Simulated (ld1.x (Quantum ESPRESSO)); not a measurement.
Pseudopotential generation for gold (Au): TM, PBE, non-relativistic.

ld1.x (Quantum ESPRESSO) 7.5 input, shortened:

```
&input
   title='Au', zed=79., rel=0, dft='PBE', iswitch=3,
   config='[Xe] 4f14 5d10 6s1 6p0'
 /
 &inputp
   pseudotype=2, tm=.true., lloc=1,
   nlcc=.true., new_core_ps=.true., rcore=0.50
 /
4
6S  1  0   1.00   0.00  1.95  1.95  0.0
5D  3  2  10.00   0.00  1.40  1.40  0.0
4F  4  3  14.00   0.00  0.65  0.65  0.0
6P  2  1   0.00   0.00  2.55  2.55  0.0
 &test
   configts(1)='4f14 5d10 6s1 6p0'
 /
```

Does the generator finish with these settings?

No. ld1.x (Quantum ESPRESSO) 7.5 stopped with "run_pseudo: Errors in PS-KS equation": the pseudo-atom solver did not find the valence states with the expected number of nodes, which is the usual sign of a ghost state. Before that it printed "Warning: n=4, l=3 expected 0 nodes, found 1".

The calculation behind this lasted 1.3 s of wall time on one thread (processor not recorded).
